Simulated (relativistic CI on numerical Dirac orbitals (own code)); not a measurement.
# One change at a time: Mc LXXXVIII

Base calculation: Dirac-Coulomb-Breit CI, KLI orbitals optimised for each configuration, model QED (radiative potential, 1s self-energy scaled to tabulated hydrogen-like ionisation energies up to Z = 110 and extrapolated), unscaled Slater integrals.

CI space (outside the closed core [Ne] 3s2): 3p⁶3d¹⁰, 3p⁶3d⁹4s, 3p⁶3d⁹4p, 3p⁶3d⁹4d, 3p⁵3d¹⁰4s, 3p⁶3d⁸4s², 3p⁶3d⁹4f, 3p⁶3d⁸4s4p, 3p⁵3d¹⁰4p, 3p⁶3d⁸4s4d, 3p⁶3d⁹5s, 3p⁶3d⁸4p², 3p⁵3d⁹4s², 3p⁵3d¹⁰4d, 3p⁶3d⁹5p, 3p⁶3d⁸4p4d. Levels of other configurations are missing.

Variants: (1) QED terms removed; (2) only the first 3 configurations. Shifts of the energy above 3p⁶3d¹⁰ ¹S0, in eV, for the lowest level and the first level of each name with at least 55 % of one term (blank where a level changes its place among those of its configuration and J or its character, or is not in the variant):

| Level | Base | Δ(1) | Δ(2) |
| --- | --- | --- | --- |
| 3p⁶3d¹⁰ ¹S0 | 0.00 | 0.00 | 0.00 |
| 3p⁶3d⁹4s ³D3 | 4098.00 | -9.33 | -0.45 |
| 3p⁶3d⁹4s ¹D2 | 4102.30 | -9.32 | -0.34 |
| 3p⁶3d⁹4s ³D1 | 4635.70 | -10.28 | -0.54 |
| 3p⁶3d⁹4s ³D2 | 4637.76 | -10.28 | -0.63 |
| 3p⁶3d⁹4p ³F°2 | 4844.67 | -3.57 | -0.44 |
| 3p⁵3d¹⁰4s ³P°2 | 5342.13 | -3.68 |  |
| 3p⁵3d¹⁰4s ¹P°1 | 5348.48 | -3.67 |  |
| 3p⁶3d⁹4p ³F°4 | 5472.58 | -2.30 | -0.48 |
| 3p⁶3d⁹4p ³D°3 | 5482.49 | -2.30 | -0.65 |
| 3p⁶3d⁹4p ¹P°1 | 5483.18 | -2.33 | -3.95 |
| 3p⁶3d⁹4d ¹P1 | 5961.79 | -0.23 |  |
| 3p⁶3d⁹4d ³G5 | 5964.48 | -0.23 |  |
| 3p⁶3d⁹4d ³D3 | 5972.80 | -0.23 |  |

At this charge energies of transitions that change n are usually good to better than 1 %, and those within a shell (Δn = 0) to a few per cent.

Ionisation energy from the two ground configurations alone: base 13105.2 eV.

LS names give the leading component of a level, which can be under half, so a name can repeat, a term be missing and a line seem to break the LS rules.

Timing: 3 timed runs behind this took 0.08 to 0.85 s of wall time each, on one thread (processor not recorded).
